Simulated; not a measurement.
# Nudged elastic band run: CH9BSiSn

The input (input.yaml):

```yaml
crystal:
  periodic: [false, false, false]
  atoms:
    - { symbol: Si, position_ang: [-0.931045, 1.729738, -0.913318] }
    - { symbol: B, position_ang: [-0.59456, 0.583621, 0.718287] }
    - { symbol: C, position_ang: [0.775754, 0.023812, 1.064081] }
    - { symbol: Sn, position_ang: [0.690484, -1.890575, -0.041049] }
    - { symbol: H, position_ang: [-1.985296, 1.14605, -1.785804] }
    - { symbol: H, position_ang: [-1.401282, 3.079457, -0.498736] }
    - { symbol: H, position_ang: [0.288342, 1.914678, -1.746189] }
    - { symbol: H, position_ang: [-1.537742, 0.271255, 1.39876] }
    - { symbol: H, position_ang: [0.951521, -0.300002, 2.092627] }
    - { symbol: H, position_ang: [1.656271, 0.508695, 0.638116] }
    - { symbol: H, position_ang: [0.203488, -1.641967, -1.654642] }
    - { symbol: H, position_ang: [-0.377047, -2.961201, 0.742093] }
    - { symbol: H, position_ang: [2.281411, -2.498261, 0.000674] }
basis:
  gaussian: { orbitals: def2-SVP }
hamiltonian:
  xc: { name: BHLYP }
  dispersion: d4
neb:
  order_check: false
  images: 5
  f_tol: 0.05
  max_iterations: 60
  final_atoms:
    - { symbol: Si, position_ang: [-0.92650654, 1.72972864, -0.91427086] }
    - { symbol: B, position_ang: [-0.59963817, 0.5814046, 0.71815626] }
    - { symbol: C, position_ang: [0.77072044, 0.02349735, 1.06664174] }
    - { symbol: Sn, position_ang: [0.68902682, -1.8899664, -0.040583] }
    - { symbol: H, position_ang: [-1.36681142, 3.08961468, -0.49841881] }
    - { symbol: H, position_ang: [-1.99654578, 1.16665063, -1.78084724] }
    - { symbol: H, position_ang: [0.29275782, 1.88880368, -1.75360693] }
    - { symbol: H, position_ang: [-1.54500368, 0.26613226, 1.39379251] }
    - { symbol: H, position_ang: [0.9459793, -0.30198334, 2.09478518] }
    - { symbol: H, position_ang: [1.65134027, 0.51002474, 0.64259185] }
    - { symbol: H, position_ang: [0.17684157, -1.6457256, -1.64699563] }
    - { symbol: H, position_ang: [-0.35826602, -2.97106931, 0.75527662] }
    - { symbol: H, position_ang: [2.28640439, -2.48181193, -0.02162171] }
  initial_path:
    images:
      - { positions_ang: [[-0.931045, 1.729738, -0.913318], [-0.59456, 0.583621, 0.718287], [0.775754, 0.023812, 1.064081], [0.690484, -1.890575, -0.041049], [-1.985296, 1.14605, -1.785804], [-1.401282, 3.079457, -0.498736], [0.288342, 1.914678, -1.746189], [-1.537742, 0.271255, 1.39876], [0.951521, -0.300002, 2.092627], [1.656271, 0.508695, 0.638116], [0.203488, -1.641967, -1.654642], [-0.377047, -2.961201, 0.742093], [2.281411, -2.498261, 0.000674]] }
      - { positions_ang: [[-0.90393518, 1.82645066, -0.91926594], [-0.63970005, 0.58214525, 0.57695757], [0.73903055, 0.00664314, 0.91787866], [0.73500582, -1.95163956, -0.01541265], [-1.91578153, 1.07851656, -1.404079], [-1.44281529, 3.12641368, -0.42009245], [0.3457639, 2.09684533, -1.63945602], [-1.57793829, 0.22709279, 1.19345955], [0.92426541, -0.18298409, 1.98796032], [1.60362237, 0.51492199, 0.4708471], [0.2900889, -1.82042262, -1.66073675], [-0.4140471, -2.96047636, 0.79240407], [2.27673948, -2.57820677, 0.13443554]] }
      - { positions_ang: [[-0.87682536, 1.92316331, -0.92521389], [-0.6848401, 0.58066951, 0.43562814], [0.70230711, -0.01052572, 0.77167633], [0.77952764, -2.01270412, 0.0102237], [-1.84626707, 1.01098312, -1.022354], [-1.48434858, 3.17337036, -0.3414489], [0.40318579, 2.27901266, -1.53272305], [-1.61813458, 0.18293057, 0.98815909], [0.89700983, -0.06596618, 1.88329363], [1.55097375, 0.52114899, 0.3035782], [0.37668981, -1.99887824, -1.66683149], [-0.45104721, -2.95975172, 0.84271514], [2.27206796, -2.65815254, 0.26819709]] }
      - { positions_ang: [[-0.84971553, 2.01987597, -0.93116183], [-0.72998014, 0.57919376, 0.29429871], [0.66558366, -0.02769458, 0.62547399], [0.82404946, -2.07376868, 0.03586006], [-1.7767526, 0.94344968, -0.64062899], [-1.52588187, 3.22032705, -0.26280535], [0.46060769, 2.46117998, -1.42599007], [-1.65833087, 0.13876836, 0.78285864], [0.86975424, 0.05105173, 1.77862695], [1.49832512, 0.52737598, 0.1363093], [0.46329071, -2.17733386, -1.67292624], [-0.48804731, -2.95902708, 0.89302621], [2.26739645, -2.73809831, 0.40195863]] }
      - { positions_ang: [[-0.87531254, 1.92316019, -0.92553151], [-0.68653282, 0.57993071, 0.43558456], [0.70062926, -0.01063061, 0.77252991], [0.77904192, -2.01250125, 0.01037904], [-1.64010554, 1.65883801, -0.5932256], [-1.68276984, 2.53576824, -0.76881931], [0.40465773, 2.27038788, -1.53519569], [-1.62055514, 0.18122299, 0.98650326], [0.89516259, -0.06662662, 1.88401303], [1.54933017, 0.52159223, 0.30507015], [0.36780766, -2.0001311, -1.6642827], [-0.44478688, -2.96304116, 0.84710968], [2.27373243, -2.65266951, 0.26076519]] }
      - { positions_ang: [[-0.90090954, 1.82644441, -0.91990118], [-0.6430855, 0.58066765, 0.57687041], [0.73567485, 0.00643337, 0.91958582], [0.73403437, -1.95123383, -0.01510198], [-1.50345848, 2.37422634, -0.5458222], [-1.83965781, 1.85120944, -1.27483327], [0.34870777, 2.07959578, -1.64440131], [-1.58277941, 0.22367762, 1.19014788], [0.92057095, -0.18430498, 1.98939911], [1.60033522, 0.51580849, 0.473831], [0.27232462, -1.82292835, -1.65563916], [-0.40152645, -2.96705524, 0.80119315], [2.28006841, -2.56724072, 0.11957174]] }
      - { positions_ang: [[-0.92650654, 1.72972864, -0.91427086], [-0.59963817, 0.5814046, 0.71815626], [0.77072044, 0.02349735, 1.06664174], [0.68902682, -1.8899664, -0.040583], [-1.36681142, 3.08961468, -0.49841881], [-1.99654578, 1.16665063, -1.78084724], [0.29275782, 1.88880368, -1.75360693], [-1.54500368, 0.26613226, 1.39379251], [0.9459793, -0.30198334, 2.09478518], [1.65134027, 0.51002474, 0.64259185], [0.17684157, -1.6457256, -1.64699563], [-0.35826602, -2.97106931, 0.75527662], [2.28640439, -2.48181193, -0.02162171]] }
```

Command:

```bash
$ dft run input.yaml --threads 2 --pin off --max-ram 3072MiB --backend cpu --events-out ev --progress --plain --runs-dir out
```

Output, in part (warnings, iteration lines):

```
NEB end point (image 0): max|allowed force component| = 5.875e-3 eV/Å (the criterion of neb.relax_end_points is 1.000e-2)
NEB end point (image 6): max|allowed force component| = 9.834e-3 eV/Å (the criterion of neb.relax_end_points is 1.000e-2)
NEB iter   1: max|band force component| = 6.417e1 eV/Å  barrier→ = 19.1637 eV  barrier← = 19.1637 eV  Δτ_max = 0.2000 Å  (184 SCF iters)
NEB iter   2: max|band force component| = 2.007e1 eV/Å  barrier→ = 7.8765 eV  barrier← = 7.8765 eV  Δτ_max = 0.1900 Å  (163 SCF iters)
NEB iter   3: max|band force component| = 9.449e0 eV/Å  barrier→ = 4.9207 eV  barrier← = 4.9208 eV  Δτ_max = 0.1934 Å  (149 SCF iters)
NEB iter   4: max|band force component| = 2.609e0 eV/Å  barrier→ = 3.0107 eV  barrier← = 3.0108 eV  Δτ_max = 0.1993 Å  (148 SCF iters)
NEB iter   5: max|band force component| = 2.805e0 eV/Å  barrier→ = 2.9772 eV  barrier← = 2.9772 eV  Δτ_max = 0.1993 Å  (151 SCF iters)
NEB iter   6: max|band force component| = 2.652e0 eV/Å  barrier→ = 3.1545 eV  barrier← = 3.1546 eV  Δτ_max = 0.1983 Å  (149 SCF iters)
NEB iter   7: max|band force component| = 2.341e0 eV/Å  barrier→ = 3.2614 eV  barrier← = 3.2614 eV  Δτ_max = 0.1984 Å  (151 SCF iters)
NEB iter   8: max|band force component| = 2.612e0 eV/Å  barrier→ = 3.1457 eV  barrier← = 3.1457 eV  Δτ_max = 0.2000 Å  (151 SCF iters)
NEB iter   9: max|band force component| = 2.665e0 eV/Å  barrier→ = 3.3128 eV  barrier← = 3.3128 eV  Δτ_max = 0.2000 Å  (153 SCF iters)
NEB iter  10: max|band force component| = 2.187e0 eV/Å  barrier→ = 3.8505 eV  barrier← = 3.8505 eV  Δτ_max = 0.2000 Å  (152 SCF iters)
NEB iter  11: max|band force component| = 1.809e0 eV/Å  barrier→ = 4.4818 eV  barrier← = 4.4818 eV  Δτ_max = 0.2000 Å  (155 SCF iters)
NEB iter  12: max|band force component| = 1.711e0 eV/Å  barrier→ = 4.2997 eV  barrier← = 4.2997 eV  Δτ_max = 0.1963 Å  (164 SCF iters)
NEB iter  13: max|band force component| = 1.383e0 eV/Å  barrier→ = 3.0829 eV  barrier← = 3.0829 eV  Δτ_max = 0.1988 Å  (152 SCF iters)
NEB iter  14: max|band force component| = 1.565e0 eV/Å  barrier→ = 3.2336 eV  barrier← = 3.2337 eV  Δτ_max = 0.1001 Å  (154 SCF iters)
NEB iter  15: max|band force component| = 9.169e-1 eV/Å  barrier→ = 3.4165 eV  barrier← = 3.4165 eV  Δτ_max = 0.1984 Å  (158 SCF iters)
NEB iter  16: max|band force component| = 8.175e-1 eV/Å  barrier→ = 4.0070 eV  barrier← = 4.0071 eV  Δτ_max = 0.1791 Å  (154 SCF iters)
NEB iter  17: max|band force component| = 5.651e-1 eV/Å  barrier→ = 4.1916 eV  barrier← = 4.1916 eV  Δτ_max = 0.0532 Å  (156 SCF iters)
NEB iter  18: max|band force component| = 1.699e0 eV/Å  barrier→ = 4.1335 eV  barrier← = 4.1335 eV  CI = image 3  Δτ_max = 0.1952 Å  (144 SCF iters)
NEB iter  19: max|band force component| = 1.727e0 eV/Å  barrier→ = 4.1808 eV  barrier← = 4.1808 eV  CI = image 3  Δτ_max = 0.1971 Å  (151 SCF iters)
NEB iter  20: max|band force component| = 1.508e0 eV/Å  barrier→ = 4.5114 eV  barrier← = 4.5114 eV  CI = image 3  Δτ_max = 0.0993 Å  (169 SCF iters)
NEB iter  21: max|band force component| = 6.267e-1 eV/Å  barrier→ = 4.3747 eV  barrier← = 4.3747 eV  CI = image 3  Δτ_max = 0.1957 Å  (162 SCF iters)
NEB iter  22: max|band force component| = 8.969e-1 eV/Å  barrier→ = 4.2437 eV  barrier← = 4.2437 eV  CI = image 3  Δτ_max = 0.0998 Å  (165 SCF iters)
NEB iter  23: max|band force component| = 6.626e-1 eV/Å  barrier→ = 4.2227 eV  barrier← = 4.2227 eV  CI = image 3  Δτ_max = 0.0890 Å  (156 SCF iters)
NEB iter  24: max|band force component| = 2.478e-1 eV/Å  barrier→ = 4.2283 eV  barrier← = 4.2283 eV  CI = image 3  Δτ_max = 0.2000 Å  (161 SCF iters)
NEB iter  25: max|band force component| = 4.385e-1 eV/Å  barrier→ = 4.2068 eV  barrier← = 4.2068 eV  CI = image 3  Δτ_max = 0.0769 Å  (159 SCF iters)
NEB iter  26: max|band force component| = 1.295e-1 eV/Å  barrier→ = 4.1985 eV  barrier← = 4.1986 eV  CI = image 3  Δτ_max = 0.1003 Å  (155 SCF iters)
NEB iter  27: max|band force component| = 1.437e-1 eV/Å  barrier→ = 4.1877 eV  barrier← = 4.1877 eV  CI = image 3  Δτ_max = 0.0501 Å  (157 SCF iters)
NEB iter  28: max|band force component| = 1.682e-1 eV/Å  barrier→ = 4.1821 eV  barrier← = 4.1821 eV  CI = image 3  Δτ_max = 0.1003 Å  (149 SCF iters)
NEB iter  29: max|band force component| = 1.980e-1 eV/Å  barrier→ = 4.1694 eV  barrier← = 4.1694 eV  CI = image 3  Δτ_max = 0.2000 Å  (156 SCF iters)
NEB iter  30: max|band force component| = 2.073e-1 eV/Å  barrier→ = 4.1423 eV  barrier← = 4.1423 eV  CI = image 3  Δτ_max = 0.2000 Å  (157 SCF iters)
NEB iter  31: max|band force component| = 2.245e-1 eV/Å  barrier→ = 4.1214 eV  barrier← = 4.1214 eV  CI = image 3  Δτ_max = 0.1146 Å  (158 SCF iters)
NEB iter  32: max|band force component| = 1.881e-1 eV/Å  barrier→ = 4.1035 eV  barrier← = 4.1035 eV  CI = image 3  Δτ_max = 0.1311 Å  (146 SCF iters)
NEB iter  33: max|band force component| = 2.515e-1 eV/Å  barrier→ = 4.0641 eV  barrier← = 4.0641 eV  CI = image 3  Δτ_max = 0.0669 Å  (153 SCF iters)
NEB iter  34: max|band force component| = 2.123e-1 eV/Å  barrier→ = 4.0425 eV  barrier← = 4.0425 eV  CI = image 3  Δτ_max = 0.0669 Å  (151 SCF iters)
NEB iter  35: max|band force component| = 2.771e-1 eV/Å  barrier→ = 4.0159 eV  barrier← = 4.0160 eV  CI = image 3  Δτ_max = 0.0671 Å  (151 SCF iters)
NEB iter  36: max|band force component| = 3.085e-1 eV/Å  barrier→ = 3.9856 eV  barrier← = 3.9856 eV  CI = image 3  Δτ_max = 0.1340 Å  (152 SCF iters)
NEB iter  37: max|band force component| = 4.164e-1 eV/Å  barrier→ = 3.9063 eV  barrier← = 3.9063 eV  CI = image 3  Δτ_max = 0.2000 Å  (150 SCF iters)
NEB iter  38: max|band force component| = 5.768e-1 eV/Å  barrier→ = 3.7554 eV  barrier← = 3.7555 eV  CI = image 3  Δτ_max = 0.2000 Å  (153 SCF iters)
NEB iter  39: max|band force component| = 7.202e-1 eV/Å  barrier→ = 3.6515 eV  barrier← = 3.6516 eV  CI = image 3  Δτ_max = 0.1006 Å  (154 SCF iters)
NEB iter  40: max|band force component| = 8.345e-1 eV/Å  barrier→ = 3.5703 eV  barrier← = 3.5703 eV  CI = image 3  Δτ_max = 0.0993 Å  (154 SCF iters)
NEB iter  41: max|band force component| = 7.762e-1 eV/Å  barrier→ = 3.4818 eV  barrier← = 3.4818 eV  CI = image 3  Δτ_max = 0.1981 Å  (143 SCF iters)
NEB iter  42: max|band force component| = 7.999e-1 eV/Å  barrier→ = 3.2802 eV  barrier← = 3.2802 eV  CI = image 3  Δτ_max = 0.2000 Å  (152 SCF iters)
NEB iter  43: max|band force component| = 1.253e0 eV/Å  barrier→ = 3.0362 eV  barrier← = 3.0362 eV  CI = image 3  Δτ_max = 0.1996 Å  (150 SCF iters)
NEB iter  44: max|band force component| = 1.908e0 eV/Å  barrier→ = 2.6685 eV  barrier← = 2.6685 eV  CI = image 3  Δτ_max = 0.1986 Å  (153 SCF iters)
NEB iter  45: max|band force component| = 1.799e0 eV/Å  barrier→ = 2.2114 eV  barrier← = 2.2114 eV  CI = image 3  Δτ_max = 0.1986 Å  (142 SCF iters)
NEB iter  46: max|band force component| = 9.661e-1 eV/Å  barrier→ = 2.0638 eV  barrier← = 2.0638 eV  CI = image 3  Δτ_max = 0.2000 Å  (148 SCF iters)
NEB iter  47: max|band force component| = 1.353e0 eV/Å  barrier→ = 1.8923 eV  barrier← = 1.8924 eV  CI = image 3  Δτ_max = 0.1991 Å  (148 SCF iters)
NEB iter  48: max|band force component| = 1.659e0 eV/Å  barrier→ = 1.8017 eV  barrier← = 1.8017 eV  CI = image 3  Δτ_max = 0.2000 Å  (147 SCF iters)
NEB iter  49: max|band force component| = 1.656e0 eV/Å  barrier→ = 1.6455 eV  barrier← = 1.6455 eV  CI = image 3  Δτ_max = 0.1990 Å  (144 SCF iters)
NEB iter  50: max|band force component| = 1.352e0 eV/Å  barrier→ = 1.5983 eV  barrier← = 1.5983 eV  CI = image 2  Δτ_max = 0.1001 Å  (150 SCF iters)
NEB iter  51: max|band force component| = 1.161e0 eV/Å  barrier→ = 1.5930 eV  barrier← = 1.5930 eV  CI = image 2  Δτ_max = 0.2000 Å  (148 SCF iters)
NEB iter  52: max|band force component| = 1.254e0 eV/Å  barrier→ = 1.6158 eV  barrier← = 1.6158 eV  CI = image 2  Δτ_max = 0.2000 Å  (151 SCF iters)
NEB iter  53: max|band force component| = 1.082e0 eV/Å  barrier→ = 1.6469 eV  barrier← = 1.6469 eV  CI = image 2  Δτ_max = 0.2000 Å  (151 SCF iters)
NEB iter  54: max|band force component| = 4.988e-1 eV/Å  barrier→ = 1.5498 eV  barrier← = 1.5498 eV  CI = image 2  Δτ_max = 0.2000 Å  (152 SCF iters)
NEB iter  55: max|band force component| = 3.716e-1 eV/Å  barrier→ = 1.4967 eV  barrier← = 1.4967 eV  CI = image 2  Δτ_max = 0.1983 Å  (150 SCF iters)
NEB iter  56: max|band force component| = 5.306e-1 eV/Å  barrier→ = 1.4773 eV  barrier← = 1.4774 eV  CI = image 2  Δτ_max = 0.0999 Å  (150 SCF iters)
NEB iter  57: max|band force component| = 5.743e-1 eV/Å  barrier→ = 1.4675 eV  barrier← = 1.4676 eV  CI = image 2  Δτ_max = 0.0501 Å  (152 SCF iters)
NEB iter  58: max|band force component| = 3.832e-1 eV/Å  barrier→ = 1.4617 eV  barrier← = 1.4617 eV  CI = image 2  Δτ_max = 0.0501 Å  (155 SCF iters)
NEB iter  59: max|band force component| = 1.821e-1 eV/Å  barrier→ = 1.4588 eV  barrier← = 1.4588 eV  CI = image 2  Δτ_max = 0.1000 Å  (154 SCF iters)
NEB iter  60: max|band force component| = 1.588e-1 eV/Å  barrier→ = 1.4563 eV  barrier← = 1.4563 eV  CI = image 2  Δτ_max = 0.1000 Å  (150 SCF iters)
Error: NEB band did not converge after 60 iterations: max|band force component| = 1.59e-1 eV/Å (threshold 5.0e-2); raise `neb.max_iterations` in a new run, which can start from the last band evaluated (`neb.initial_path`, with `crystal.atoms` and `neb.final_atoms` set to its first and last images), …
```

The run ended unconverged. The band didn't meet its force threshold, so its energies are provisional: the largest band force was still 0.16 eV/Å, and over the last iterations the top stayed at 1.46 eV. Neighbouring images lie up to 3.0 Å apart, so the band is torn or far too coarse.

Final band:

| image | path coordinate (Å) | energy (kcal/mol) |
| --- | --- | --- |
| 0 | 0.00 | 0.0 |
| 1 | 2.05 | 7.3 |
| 2 | 4.09 | 33.6 |
| 3 | 7.04 | 24.6 |
| 4 | 9.99 | 3.6 |
| 5 | 12.95 | 7.6 |
| 6 | 15.90 | 0.0 |

The run took 21 min on 2 threads of Arm Neoverse V1, on a shared host, peak memory 0.31 GiB.
